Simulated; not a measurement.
`N#CCCCCC#N` and `CCCCCCCC#N` differ in one atom or group.

PBE0-D4/def2-TZVP geometries, multiplicity 1. Each molecule was computed in one conformer, which needn't be the lowest.

| property | `N#CCCCCC#N` |
| --- | --- |
| HOMO energy (PBE0/def2-TZVPP) / eV | -9.50 |
| HOMO energy (B3LYP/def2-TZVPP) / eV | -9.26 |
| size of the dipole moment (B3LYP/def2-TZVPP) / D | 0.00 |
| LUMO energy (PBE0/def2-TZVPP) / eV | 0.15 |
| HOMO energy (ωB97M-V/def2-TZVPP) / eV | -11.81 |
| LUMO energy (PBE/def2-TZVPP) / eV | -0.81 |

Q: What does the change do to each property? (Best estimate.)

A: the program gave:
```csv
property,`CCCCCCCC#N`,shift
HOMO energy (PBE0/def2-TZVPP) / eV,-9.05,0.45
HOMO energy (B3LYP/def2-TZVPP) / eV,-8.83,0.43
size of the dipole moment (B3LYP/def2-TZVPP) / D,4.51,4.51
LUMO energy (PBE0/def2-TZVPP) / eV,0.68,0.53
HOMO energy (ωB97M-V/def2-TZVPP) / eV,-11.34,0.47
LUMO energy (PBE/def2-TZVPP) / eV,-0.24,0.57
```

With PBE0 the HOMO rises by 0.45 eV and the LUMO rises by 0.53 eV, so the gap widens by about 0.08 eV. PBE moves the HOMO by 0.43 eV and ωB97M-V by 0.47 eV.

B3LYP here is the variant with VWN-RPA as its local correlation; programs differ in this.

Positive LUMOs are unbound, so they and the gaps depend on the basis.

Wall times of runs on species here (16 to 24 atoms): PBE0-D4/def2-TZVPP single point (2 runs), 3.6 to 16 s each on one NVIDIA H100 GPU, with 2 to 5 threads; PBE0-D4/def2-TZVP vibrational analysis, 2.7 min on one NVIDIA H100 GPU, with 2 threads. The processor was AMD EPYC 7R13. The hosts and some GPUs were shared, so the times are rough. The program was a development build.
